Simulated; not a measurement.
Results of a calculation; reference values are marked as such.
Question: The mean radii <r> (bohr) of the occupied orbitals of an atom or ion are listed with their occupations. Level of theory: scalar-relativistic Kohn-Sham, r2SCAN, spin-polarised, spherical densities, finite nucleus; meta-GGA in the generalised Kohn-Sham scheme; Fermi nuclear charge, rms radius of each element as measured or else 0.836 A^(1/3) + 0.57 fm (a radial shooting solver on a logarithmic mesh with Libxc functionals).

orbital  occ.      <r>
1s up       1  0.01480
1s down     1  0.01480
2s up       1  0.06221
2s down     1  0.06221
2p up       3  0.05719
2p down     3  0.05719
3s up       1   0.1604
3s down     1   0.1604
3p up       3   0.1634
3p down     3   0.1634
3d up       5   0.1484
3d down     5   0.1484
4s up       1   0.3501
4s down     1   0.3501
4p up       3   0.3747
4p down     3   0.3747
4d up       5   0.3912
4d down     5   0.3911
4f up       7   0.3972
4f down     7   0.3972
5s up       1   0.7516
5s down     1   0.7521
5p up       3   0.8478
5p down     3   0.8478
5d up       5    1.032
5d down     5    1.027
6s up       1    1.724
6s down     1    1.709
6p up       3    2.065
6p down     1    2.073

Name the element and its charge. Open shells, if any, are filled with parallel spins first.

Answer: Z = 87, francium, charge +3: Fr3+ in [Hg] 6p4. The 1s radius gives Z: for a bare nucleus <r> = (2 gamma + 1)/(2Z) with gamma = sqrt(1 - (Z/c)^2), 0.01463 bohr for Z = 87, and screening makes it slightly larger (0.01480 here). The occupations add up to 84, and the charge is Z minus that.

Timing: the run behind this took 0.28 s of wall time on one thread (processor not recorded).
